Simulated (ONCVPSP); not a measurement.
## Pseudopotential generation for lanthanum (La): ONCV, PBEsol, fully relativistic.

La, optimised norm-conserving Vanderbilt (ONCV), made with ONCVPSP 4.0.1 (PBEsol, fully relativistic). Core [Kr] 4d10, reference 5s2 5p6 5d1 6s2. Waves: 5s+6s: rc 2.70 bohr, ncon 4, nbas 9, qcut 4.2 1/bohr, 2 projectors; 5p: rc 2.40 bohr, ncon 4, nbas 6, qcut 5.1 1/bohr, 2 projectors, debl 0.4 Ha; 5d: rc 2.95 bohr, ncon 4, nbas 8, qcut 2.7 1/bohr, 2 projectors, debl 0.8 Ha; f scattering state at 0.28 Ha: rc 2.40 bohr, ncon 3, nbas 7, qcut 4.4 1/bohr, local. Local part: the f channel. Core correction: Teter function, fcfact 4, rcfact 1.45.

Open shells are filled in proportion to 2j + 1.

Question: Does this generation succeed?

Answer: No. ONCVPSP 4.0.1 stopped with "test_data: must have ncon+3 <= nbas <= ncon+5, l= 1": the input breaks a rule of the program on the basis size: nbas must lie between ncon + 3 and ncon + 5.

Timing: the ONCVPSP run behind this lasted 0.01 s of wall time on one thread (processor not recorded).
